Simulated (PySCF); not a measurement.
C₈H₉, charge +1, singlet, geometry from GFN2-xTB (a state made from the parent by changing its charge). Base run: DF-BLYP/6-31G* (PySCF).

The PySCF input:
```python
from pyscf import gto, scf, dft

mol = gto.M(
    atom='''
C     2.96630192   -0.18239839    0.33901640
C     1.49909473   -0.08997287    0.20555218
C     0.80282385   -0.16414967   -1.04308703
C    -0.56080538   -0.07822038   -1.19432496
C    -1.41522483    0.09389065   -0.11122668
C    -2.89284472    0.19129128   -0.19272199
C    -0.79570336    0.17616973    1.16783160
C     0.51513597    0.07047083    1.08054290
H     3.44044816   -0.34368133   -0.62432646
H     3.22738865   -1.00467227    1.00501912
H     3.35699440    0.73691049    0.77566619
H     1.45174738   -0.29773502   -1.89824231
H    -0.97660257   -0.14730650   -2.18924576
H    -3.24831838    1.12135221    0.24874864
H    -3.36535639   -0.63045357    0.34467698
H    -3.21426591    0.15506552   -1.23038710
H    -1.38470460    0.30803328    2.05859603
''',
    basis='6-31g*',
    charge=1,
    verbose=4,
)

mf = dft.RKS(mol)
mf.xc = 'blyp'
mf = mf.density_fit(auxbasis='def2-universal-jkfit')
mf.kernel()
mf.analyze()
```

Each row names what was changed in the base input (with any setting that the change needs).

```json
[
 {"change": "base", "ΔE vs base (mEh)": "0.000", "grid points": "201216", "electrons on the grid": "56.00009"},
 {"change": "grids.level = 2", "ΔE vs base (mEh)": "-0.003", "grid points": "138016", "electrons on the grid": "56.00011"},
 {"change": "grids.radi_method = mura_knowles", "ΔE vs base (mEh)": "0.000", "grid points": "190632", "electrons on the grid": "56.00009"},
 {"change": "grids.radi_method = gauss_chebyshev", "ΔE vs base (mEh)": "0.000", "grid points": "195352", "electrons on the grid": "56.00009"},
 {"change": "grids.atom_grid = (150, 974)", "ΔE vs base (mEh)": "0.005", "grid points": "1373464", "electrons on the grid": "56.00000"},
 {"change": "grids.becke_scheme = stratmann", "ΔE vs base (mEh)": "-0.002", "grid points": "201216", "electrons on the grid": "56.00010"},
 {"change": "grids.prune = off", "ΔE vs base (mEh)": "0.000", "grid points": "317104", "electrons on the grid": "56.00009"},
 {"change": "grids.atom_grid = (99, 590)", "ΔE vs base (mEh)": "0.005", "grid points": "549608", "electrons on the grid": "55.99999"},
 {"change": "grids.level = 0", "ΔE vs base (mEh)": "-83.077", "grid points": "14272", "electrons on the grid": "56.04388"},
 {"change": "grids.radi_method = delley", "ΔE vs base (mEh)": "0.000", "grid points": "214536", "electrons on the grid": "56.00009"},
 {"change": "grids.atom_grid = (30, 110)", "ΔE vs base (mEh)": "0.199", "grid points": "41832", "electrons on the grid": "55.99866"}
]
```
